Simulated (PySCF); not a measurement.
yttrium atom (Y), doublet (core potentials on Y); CAMB3LYP/def2-SVP run with PySCF.

Starting point, a job that works:

Here is a job for PySCF.
```python
from pyscf import gto, scf, dft

mol = gto.Mole()
mol.atom = '''
    Y     0.00000000    0.00000000    0.00000000
'''
mol.basis = 'def2-svp'
mol.ecp = {'Y': 'def2-svp'}
mol.spin = 1
mol.verbose = 4
mol.build()

mf = dft.UKS(mol)
mf.xc = 'camb3lyp'
mf.kernel()
```

It converges to -38.17302 Eh.

Edit:
```diff
 mol.spin = 1
+mol.max_memory = 4
 mol.build()
```

### Question
What happens when this is run?

### Answer
max_memory was typed in GB, but PySCF reads MB. The run ends without an error: the low limit changes how the work is batched, not the equations solved. Here it converged to another SCF solution, -38.17237 Eh against -38.17302 Eh (0.410 kcal/mol higher), with <S^2> 0.75 in place of 0.78. That is no systematic effect of the memory setting: the atom's single 4d electron allows several nearly degenerate solutions, and rounding-level differences can decide which one is reached.

Edit:
```diff
 mol.ecp = {'Y': 'def2-svp'}
-mol.spin = 1
+mol.spin = 2
 mol.build()
```

### Question
What happens when this is run?

### Answer
spin was given the multiplicity 2S+1, but PySCF reads 2S. The program stops before any SCF cycle: `RuntimeError: Electron number 11 and spin 2 are not consistent`.

Edit:
```diff
 mol.atom = '''
+Y     0.00000000    0.00000000    0.00000000
```

### Question
What happens when this is run?

### Answer
The line of atom 1 was pasted twice. The program stops before any SCF cycle: `RuntimeError: Electron number 22 and spin 1 are not consistent`.
